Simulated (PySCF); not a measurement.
An equivalent PySCF input for Po⁺ (polonium, charge +1), [Xe] 4f14 5d10 6s2 6p3, high-spin 4S determinant, with scalar relativity through the core potential:

```python
from pyscf import gto, scf, dft, mp, cc
import basis_set_exchange as bse
txt = bse.get_basis("aug-cc-pwCVDZ-PP", elements=["Po"], fmt="nwchem", header=False)
cut = txt.index("\nECP")
mol = gto.M(atom="Po 0 0 0", charge=1, spin=3, symmetry="D2h",
            basis=gto.basis.parse(txt[:cut]),
            ecp={"Po": gto.basis.parse_ecp(txt[cut:])})
mf = dft.UKS(mol, xc="B3LYP")
mf.irrep_nelec = {'Ag': (4, 4), 'B1g': (1, 1), 'B2g': (1, 1), 'B3g': (1, 1), 'B1u': (2, 1), 'B2u': (2, 1), 'B3u': (2, 1)}
mf.kernel()
```

It reaches the same state as the run whose output follows, with an energy that differs only through the grid. The run itself started from symmetry-adapted Hartree-Fock orbitals and held the occupation by maximum overlap, on a logarithmic radial grid, so the iterations belong to that start.

```
SCF conv_tol = 1e-09
number electrons alpha = 13  beta = 10
XC functionals = B3LYP
    P. J. Stephens, F. J. Devlin, C. F. Chabalowski, and M. J. Frisch.,  J. Phys. Chem. 98, 11623 (1994)
cycle= 1 E= -237.556317418582  delta_E= -0.00619  |g|= 0.00813  |ddm|= 0.525
cycle= 2 E= -237.556344906312  delta_E= -2.75e-05  |g|= 0.00518  |ddm|= 0.0381
cycle= 3 E= -237.556351186821  delta_E= -6.28e-06  |g|= 0.000606  |ddm|= 0.0127
cycle= 4 E= -237.556351268513  delta_E= -8.17e-08  |g|= 5.35e-05  |ddm|= 0.00109
cycle= 5 E= -237.556351269656  delta_E= -1.14e-09  |g|= 2.22e-06  |ddm|= 0.000191
cycle= 6 E= -237.556351269659  delta_E= -2.76e-12  |g|= 8.22e-08  |ddm|= 6.59e-06
converged SCF energy = -237.556351269659  <S^2> = 3.750924  2S+1 = 4.000462
```

Energies and moments cover only the electrons outside the core potential. Spin-orbit coupling, which splits the p, d and f shells strongly at this Z, is absent. Spin-orbit coupling is strong in this species (close to jj coupling), so the high-spin LS determinant is a model state, not a physical level.
